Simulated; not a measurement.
Task: Ionisation ladder of thorium, from Th I to Th XXII. Each ion is in the ground configuration listed by NIST, and IE = E(next ion) - E(this ion). Calculated with a radial shooting solver on a logarithmic mesh with Libxc functionals: Dirac Kohn-Sham, relativistic LDA (MacDonald-Vosko exchange, VWN5 correlation), spin-unpolarised, spherical densities, finite nucleus; open shells fill j = l - 1/2 first; Fermi nuclear charge, rms radius 5.7848 fm.

| species | configuration | IE, Delta-SCF (eV) | -e(HOMO) (eV) | HOMO |
|---|---|---|---|---|
| Th I | [Rn] 6d2 7s2 | 6.612 | 3.417 | 6d3/2 |
| Th II | [Rn] 6d1 7s2 | 11.901 | 10.014 | 6d3/2 |
| Th III | [Rn] 5f1 6d1 | ? | 14.104 | 5f5/2 |
| Th IV | [Rn] 5f1 | 29.826 | 23.219 | 5f5/2 |
| Th V | [Rn] | 58.800 | 52.942 | 6p3/2 |
| Th VI | [Hg] 6p5 | 70.793 | 64.729 | 6p3/2 |
| Th VII | [Hg] 6p4 | ? | 76.922 | 6p3/2 |
| Th VIII | [Hg] 6p3 | 95.885 | 89.476 | 6p3/2 |
| Th IX | [Hg] 6p2 | 120.05 | 112.90 | 6p1/2 |
| Th X | [Hg] 6p1 | 134.56 | 127.26 | 6p1/2 |
| Th XI | [Hg] | 169.29 | 161.34 | 6s1/2 |
| Th XII | [Xe] 4f14 5d10 6s1 | 185.26 | 177.26 | 6s1/2 |
| Th XIII | [Xe] 4f14 5d10 | 262.58 | 250.52 | 5d5/2 |
| Th XIV | [Xe] 4f14 5d9 | 287.03 | 274.72 | 5d5/2 |
| Th XV | [Xe] 4f14 5d8 | ? | 299.42 | 5d5/2 |
| Th XVI | [Xe] 4f14 5d7 | 337.37 | 324.59 | 5d5/2 |
| Th XVII | [Xe] 4f14 5d6 | 363.23 | 350.23 | 5d5/2 |
| Th XVIII | [Xe] 4f14 5d5 | 389.53 | 376.31 | 5d5/2 |
| Th XIX | [Xe] 4f14 5d4 | 425.43 | 411.73 | 5d3/2 |
| Th XX | [Xe] 4f14 5d3 | 453.11 | 439.21 | 5d3/2 |
| Th XXI | [Xe] 4f14 5d2 | 481.20 | 467.09 | 5d3/2 |
| Th XXII | [Xe] 4f14 5d1 | ? | 495.37 | 5d3/2 |

Estimate the withheld Delta-SCF values.

Result: Th III: 18.057 eV (NIST 18.32); Th VII: 83.171 eV (NIST 82); Th XV: 311.97 eV (NIST 310); Th XXII: 509.66 eV (NIST 508).

Beside tabulated values, note that spin-unpolarised runs miss the spin-polarisation part of the exchange energy of open shells.

Time and hardware: 23 timed runs behind this took 0.14 to 0.22 s of wall time each (median 0.17 s), on one thread (processor not recorded).
